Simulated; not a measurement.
`N[SiH2][CH2][GeH3]` + NH₃ → `N[CH2][GeH3]` + `N[SiH3]`  (substitution at a C–Si bond)

Calculated with an electronic-structure code (gas phase, PBE0-D4/def2-TZVP geometries, no zero-point term in ΔE). CCSD(T)/CBS adds triple-zeta CCSD(T) − MP2 to the extrapolated MP2 energy (def2 sets, frozen cores). This one scheme is used for every species. For Ge outer-core shells are correlated without core-valence functions, which leaves a few kJ/mol of doubt a bond. Scalar relativity is left out up to krypton. Each species was taken in one conformer, which may not be the lowest.

```json
{"species": "`N[SiH2][CH2][GeH3]`", "CCSD(T)/def2-TZVPP energy (Eh)": "-2462.80615"}
{"species": "NH₃", "CCSD(T)/def2-TZVPP energy (Eh)": "-56.47595"}
{"species": "`N[CH2][GeH3]`", "CCSD(T)/def2-TZVPP energy (Eh)": "-2172.49727"}
{"species": "`N[SiH3]`", "CCSD(T)/def2-TZVPP energy (Eh)": "-346.74578"}
```

Question: Work out ΔE.

Answer: ΔE = (-2172.49727) + (-346.74578) − (-2462.80615) − (-56.47595) = 0.03905 Eh = +1.06 eV. CCSD(T)/CBS gives +1.10 eV.

Largest T1 diagnostic among the species: 0.011.

The D4 term adds +0.09 eV with B3LYP and +0.05 eV with PBE0; it sums over pairs of atoms, weighted by their polarisabilities, and B3LYP, whose exchange is more repulsive, gets the larger term. In def2-TZVPP, CCSD(T) changes the Hartree–Fock value by +0.15 eV (the triples alone add +0.02 eV) and MP2 changes it by +0.21 eV.

B3LYP here is the variant with VWN-RPA as its local correlation; programs differ in this.

Wall-clock times of runs on species here (4 to 13 atoms): PBE0-D4/def2-TZVPP single point (4 runs), 0.46 to 3.4 s each; PBE0-D4/def2-TZVP relaxation (4 runs), 2.4 to 55 s each; PBE0-D4/def2-TZVP vibrational analysis (3 runs), 7.5 s to 2 min each; CCSD(T)/def2-TZVPP single point (4 runs), 1.6 s to 3.9 min each. They ran on 2 to 4 threads of various AMD EPYC, Arm Neoverse and Intel Xeon processors. The hosts were shared with other jobs. The program was a development build.
